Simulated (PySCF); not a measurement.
Isomers of C3H4Cl2. Isolated molecules, 0 K electronic values unless said otherwise. Strings in code marks are SMILES.

The S1–T1 gap (TDA) from two functionals at the same geometries (B3LYP-D3(BJ)/def2-TZVP), both in PySCF: PBE-D3(BJ)/def2-TZVP and M06-2X/def2-TZVP. Excitations are Tamm–Dancoff values on a coarser integration grid. The basis has no diffuse functions, so Rydberg states are missing or too high.

| species | M06-2X/def2-TZVP (eV) |
|---|---|
| `Cl/C(=C/Cl)C` | 1.55 |
| `ClC1(Cl)CC1` | 0.62 |
| `CC=C(Cl)Cl` | 1.78 |

Problem. What does PBE-D3(BJ)/def2-TZVP give for each?

Solution. 
- `Cl/C(=C/Cl)C`: 1.37
- `ClC1(Cl)CC1`: 0.54
- `CC=C(Cl)Cl`: 1.36
Over these rows, drawn at random from the members with no instability flagged (it was tested for open shells, ions and some series alone), PBE minus M06-2X: mean -0.23 eV, from -0.42 eV to -0.08 eV.
